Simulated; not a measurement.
`C#CC[SiH3]` + `[SiH3]P` → `[SiH3]P[SiH3]` + `C#CC` at 298.15 K and 1 bar (ligand exchange at the Si–C bond).

Program: an electronic-structure code. Geometries: PBE0-D4/def2-TZVP. ΔE: electronic, gas phase. CCSD(T)/CBS is the MP2 limit (def2-TZVPP, def2-QZVPP) plus CCSD(T) − MP2 in def2-TZVPP, frozen cores. This one scheme is used for every species.

```tsv
species	CCSD(T)/CBS energy (Eh)	H − E (kJ/mol)	S (J/(mol·K))
`C#CC[SiH3]`	-406.77430	204.5	311.2
`[SiH3]P`	-633.00997	124.8	279.8
`[SiH3]P[SiH3]`	-923.30091	176.9	341.9
`C#CC`	-116.49627	159.2	246.7
```

H − E and S are ideal-gas, rigid-rotor, harmonic terms from PBE0-D4/def2-TZVP. 1 Eh = 2625.50 kJ/mol, R = 8.31446 J/(mol·K).

Task: By hand: ΔE, ΔH, ΔS and ΔG.

Result: ΔE = (-923.30091) + (-116.49627) − (-406.77430) − (-633.00997) = -0.01291 Eh = -33.9 kJ/mol. Δ(H − E) = 176.9 + 159.2 − 204.5 − 124.8 = 6.8, so ΔH = -27.1 kJ/mol. ΔS = 341.9 + 246.7 − 311.2 − 279.8 = -2.4 J/(mol·K). ΔG = -27.1 − 298.15 × (-2.4)/1000 = -26.4 kJ/mol.

Task: By hand: the equilibrium constant, and the temperature at which ΔG would vanish if ΔH and ΔS stayed fixed.

Result: log₁₀ K = −ΔG/(RT ln 10) = 4.6. ΔG = 0 at ΔH/ΔS = 11292 K, far beyond where these terms or the molecules hold.

The number of gas molecules stays the same, so ΔS is small and ΔH decides. A doubt of 5 kJ/mol in ΔE shifts log₁₀ K by 0.9 here. These are equilibria of isolated gas molecules and say nothing of rates. Largest T1 diagnostic: 0.013 (customary marks: 0.02 for closed shells, 0.045 for open ones).

Wall times of runs on species here (7 to 10 atoms): PBE0-D4/def2-TZVPP single point (4 runs), 0.75 to 5.5 s each; PBE0-D4/def2-TZVP vibrational analysis (4 runs), 21 s to 3 min each. They ran on 2 to 4 threads of AMD EPYC 9R14 or Arm Neoverse V1 (where recorded). Some hosts were shared with other jobs. The program was a development build.
